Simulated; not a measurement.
Molecule: C$_{3}$H$_{11}$NOSi (charge 0, singlet). SMILES: C(O[SiH2]N)CC
Geometry from a B3LYP-D3(BJ)/def2-TZVP optimisation:
```
C
H 1 1.0979
H 1 1.0979 2 107.30
O 1 1.4215 2 110.03 3 119.69
C 1 1.5175 2 109.88 3 -119.43
H 5 1.0930 1 108.45 2 -63.32
H 5 1.0930 6 106.70 1 116.64
C 5 1.5258 6 110.41 7 120.01
H 8 1.0907 5 111.11 6 -58.88
H 8 1.0927 9 107.63 5 -122.12
H 8 1.0927 9 107.63 10 -115.76
Si 4 1.6499 1 123.46 2 -59.01
N 12 1.7063 4 112.50 1 180.00
H 13 1.0076 12 120.85 4 73.98
H 13 1.0076 14 111.21 12 150.76
H 12 1.4828 4 108.67 1 60.32
H 12 1.4828 16 110.78 4 119.32
```
Charge 0, spin multiplicity 1.

Wanted: vertical ionisation energy (to the doublet state of charge +1; each state is the SCF solution reached for its spin), in eV. Correlated levels leave the core frozen unless marked. UHF or UKS for open shells. No spin-orbit coupling. No relativistic terms. 

```json
[
 {"level": "HF/aug-cc-pV(D+d)Z", "program": "unnamed code", "vertical ionisation energy (eV)": "8.74"},
 {"level": "HF/aug-cc-pV(T+d)Z", "program": "unnamed code", "vertical ionisation energy (eV)": "8.74"},
 {"level": "SVWN5/def2-TZVPD", "program": "unnamed code", "vertical ionisation energy (eV)": "9.30"},
 {"level": "PBE/def2-TZVPD", "program": "unnamed code", "vertical ionisation energy (eV)": "9.18"},
 {"level": "r2SCAN/def2-TZVPD", "program": "unnamed code", "vertical ionisation energy (eV)": "9.38"},
 {"level": "B3LYP/def2-TZVPD", "program": "unnamed code", "vertical ionisation energy (eV)": "9.69"},
 {"level": "PBE0/def2-TZVPD", "program": "unnamed code", "vertical ionisation energy (eV)": "9.72"},
 {"level": "BHLYP/def2-TZVPD", "program": "unnamed code", "vertical ionisation energy (eV)": "9.95"},
 {"level": "CAM-B3LYP/def2-TZVPD", "program": "unnamed code", "vertical ionisation energy (eV)": "10.06"},
 {"level": "wB97M-V/def2-TZVPD", "program": "unnamed code", "vertical ionisation energy (eV)": "10.10"},
 {"level": "wB97X-V/def2-TZVPD", "program": "unnamed code", "vertical ionisation energy (eV)": "10.12"},
 {"level": "B2PLYP/def2-TZVPD", "program": "unnamed code", "vertical ionisation energy (eV)": "10.16"},
 {"level": "MP2/aug-cc-pV(D+d)Z", "program": "unnamed code", "vertical ionisation energy (eV)": "10.25"},
 {"level": "RI-MP2/aug-cc-pV(T+d)Z", "program": "unnamed code", "vertical ionisation energy (eV)": "10.40"},
 {"level": "SCS-MP2/aug-cc-pV(D+d)Z", "program": "unnamed code", "vertical ionisation energy (eV)": "10.16"},
 {"level": "CCSD/aug-cc-pV(D+d)Z", "program": "unnamed code", "vertical ionisation energy (eV)": "10.04"},
 {"level": "CCSD(T)/aug-cc-pV(D+d)Z", "program": "unnamed code", "vertical ionisation energy (eV)": "10.11"}
]
```
